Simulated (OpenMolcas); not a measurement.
W4+ (d2) in a complex was computed by SS-CASPT2, IPEA 0.25 Eh, imaginary shift 0.1 Eh with the d shell active (OpenMolcas, ANO-RCC-VTZP on the metal). Its lowest spin-free states, and all those of the highest spin:

```csv
2S+1,Degeneracy,E (cm-1)
3,3,0
1,3,4170
1,2,5100
1,1,11800
3,3,63650
1,3,67350
3,3,68250
1,3,69560
3,1,127540
1,2,132030
1,1,137720
```

Task: Is the site octahedral, tetrahedral or cube-like, axial, or of lower symmetry?

Result: The states with 2S+1 = 3 have orbital degeneracies 3, 3, 3, 1. Threefold states need a cubic site. For d2 at this spin an octahedron puts the threefold T1 below the threefold T2 and a tetrahedron or cube puts the single A2 below the threefold T2, so the site is octahedral. The run had W4+ with 6 ligands (cyanide (C-bound)) in octahedral coordination (Oh) at 2.04 Å. A charge of +0.333 e stands 2.6 Å behind each ligand. Ligand basis ANO-RCC-VDZP.

Roots that are degenerate in the reference are averaged as groups; the widest CASPT2 spread within a group is 170 cm-1 (the 3-fold group of multiplicity 1 near 69600 cm-1 above the lowest state of its run). Shifts and gaps below about the spread of the groups concerned are not significant. Over all roots computed the reference weight is 0.53 to 0.55; a low but even weight reflects the number of correlated electrons. An orbital triplet at a regular site is open to Jahn-Teller coupling, which can distort the site and quench the lowest spin-orbit gaps and is left out. The least metal-like active orbital is 69 % on the metal (Löwdin) and no ligand orbital is active, so the numbers are rough. Ligand-to-metal charge-transfer states are missing. With cyanide B can be far above the real value. With no ligand orbital active B as a rule stays too high, so bands that hang on it stand too high and its fall with covalency is understated. With one d shell and no ligand orbital active, 10Dq can be off by a tenth or more. No π* orbital is active, which lowers the field, and the bond length is a model value, so 10Dq can be off either way by tens of per cent, and charge-transfer states below the high d-d states are missing. No measured value stands beside these numbers; the geometry is a model, was not optimised and need not be the one that this ion takes.

Timing: the OpenMolcas run behind this (13 atoms in its input) took 13 min of wall time on one thread of Arm Neoverse V1. The command was `OMP_NUM_THREADS=1 MOLCAS_MEM=2457 MOLCAS_PROJECT=a pymolcas a.inp > a.log`. The host was shared, so the time is rough.
